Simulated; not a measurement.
A set of 12 reactions (isomerisation), with CCSD(T)/CBS values in kJ/mol:

```
                                                             reaction      ΔE
                   `[CH3][Al]1[SiH2][SiH2]1` → `[AlH2][SiH]1C[SiH2]1`    -5.5
                                               `C=C(O)CS` → `OC1CCS1`     6.2
                          `[CH3][GeH]([SH])[Cl]` → `S[CH2][GeH2][Cl]`   111.9
                         `C[C@@H]1CCC[C@@H](C)C1` → `CC(C)=CC(C)(C)C`    80.9
                                         `C1NP[SiH2]1` → `C=NP[SiH3]`    31.9
                                   `B[SiH2]/C=C/O` → `CC1([SiH3])BO1`  -127.0
                             `[SiH3]OC[SiH2]Cl` → `C[SiH2][SiH](O)Cl`  -120.8
                         `S[CH]1[NH][GeH2]1` → `[SH][GeH]1[CH2][NH]1`   -89.7
                                               `BC(=O)OC` → `CC1OB1O`  -222.5
                                        `CO[SiH2]CN` → `C[Si](C)(N)O`  -269.8
`[SiH3][SiH2][GeH2][SiH2][SiH3]` → `[SiH3][Ge]([SiH3])([SiH3])[SiH3]`   -44.8
                                     `CC[SiH2]C#N` → `CC([SiH3])=C=N`   139.8
```

Isolated molecules relaxed with PBE0-D4/def2-TZVP; ΔE leaves out vibrations. CCSD(T)/CBS adds triple-zeta CCSD(T) − MP2 to the extrapolated MP2 energy (def2 sets, frozen cores). DFT in def2-TZVPP. B3LYP here is the variant with VWN-RPA as its local correlation; programs differ in this. For Ge outer-core shells are correlated without core-valence functions, which leaves a few kJ/mol of doubt a bond. Scalar relativity is left out up to krypton. Each species was taken in one conformer, which may not be the lowest.

Task: Give the mean, mean absolute and largest difference (level minus CCSD(T)/CBS, kJ/mol) for: PBE-D4, r2SCAN-D4, B3LYP-D4, ωB97M-V, B2PLYP, PBE, r2SCAN, HF/def2-TZVPP, MP2/def2-TZVPP, CCSD/def2-TZVPP, CCSD(T)/def2-TZVPP, HF/def2-QZVPP, MP2/def2-QZVPP, CCSD/CBS(def2). (Best estimate.)

Result: Computed: 
| level | mean | mean absolute | largest |
| --- | --- | --- | --- |
| PBE-D4 | 1.1 | 11.3 | -41.6 |
| r2SCAN-D4 | -0.2 | 7.6 | -32.3 |
| B3LYP-D4 | 0.2 | 9.4 | -26.1 |
| ωB97M-V | 0.4 | 3.0 | -9.9 |
| B2PLYP | 0.6 | 6.4 | -11.3 |
| PBE | 1.5 | 11.7 | -40.6 |
| r2SCAN | -0.1 | 7.7 | -32.0 |
| HF/def2-TZVPP | 4.9 | 17.3 | 37.1 |
| MP2/def2-TZVPP | -0.8 | 5.4 | -10.1 |
| CCSD/def2-TZVPP | 2.0 | 4.6 | -7.3 |
| CCSD(T)/def2-TZVPP | 1.4 | 2.8 | 6.2 |
| HF/def2-QZVPP | 4.8 | 17.1 | -37.6 |
| MP2/def2-QZVPP | -1.7 | 5.9 | -13.1 |
| CCSD/CBS(def2) | 0.6 | 2.3 | -7.7 |

The largest T1 diagnostic in the set is 0.018, for `BC(=O)OC` (customary mark 0.02).

CCSD(T)/CBS is a level of theory with its own doubt, and the functionals carry their triple-zeta basis error, so these figures describe this set and don't rank the functionals.

Wall times of runs on species here (9 to 24 atoms): PBE-D4/def2-TZVPP single point (24 runs), 0.95 to 17 s each on 2 to 5 threads, plus one NVIDIA H100 GPU for 5 of the runs; B3LYP-D4/def2-TZVPP single point (24 runs), 1.6 to 26 s each on 2 to 5 threads, plus one NVIDIA H100 GPU for 5 of the runs; MP2/def2-QZVPP single point (24 runs), 3.5 s to 1.9 min each on 2 to 5 threads, plus one NVIDIA H100 GPU for 6 of the runs; PBE0-D4/def2-TZVP vibrational analysis (11 runs), 33 s to 6.6 min each on 2 to 4 threads, plus one NVIDIA H100 GPU for one of the runs. They ran on various AMD EPYC, Arm Neoverse and Intel Xeon processors (where recorded). Some hosts and some GPUs were shared, and the program was a development build.
